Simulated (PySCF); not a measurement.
C2H8Cl2Si2, SMILES [SiH3]CC[SiH](Cl)Cl (PBE0/def2-SVP optimised geometry):

```
14

Si    -0.506    -0.373     0.000
C     -1.154    -1.269    -1.535
C     -0.700    -0.639    -2.857
Si    -1.367    -1.515    -4.366
Cl    -3.433    -1.463    -4.323
Cl    -0.707    -0.557    -6.072
H     -0.978     1.047     0.000
H      0.990    -0.373     0.000
H     -0.990    -1.047     1.244
H     -2.257    -1.287    -1.478
H     -0.832    -2.324    -1.471
H     -1.010     0.418    -2.928
H      0.401    -0.638    -2.946
H     -0.957    -2.940    -4.450
```

Method: PBE0/def2-TZVP (PySCF).

Q: What are the frontier orbital energies and the dipole moment?

A: HOMO-2 -9.36 eV, HOMO-1 -9.20 eV, HOMO -8.25 eV, LUMO 0.11 eV, LUMO+1 0.39 eV; dipole moment 1.60 D.

On the same geometry PBE/def2-TZVP in PySCF gives HOMO-2 -7.98 eV, HOMO-1 -7.80 eV, HOMO -7.02 eV, LUMO -0.76 eV, LUMO+1 -0.55 eV; dipole moment 1.49 D.

Meta-Löwdin charges at PBE0/def2-TZVP: Si1 0.47, C2 -0.43, C3 -0.45, Si4 0.86, Cl5 -0.30, Cl6 -0.29, H7 -0.09, H8 -0.09, H9 -0.09, H10 0.13, H11 0.12, H12 0.13, H13 0.13, H14 -0.10.
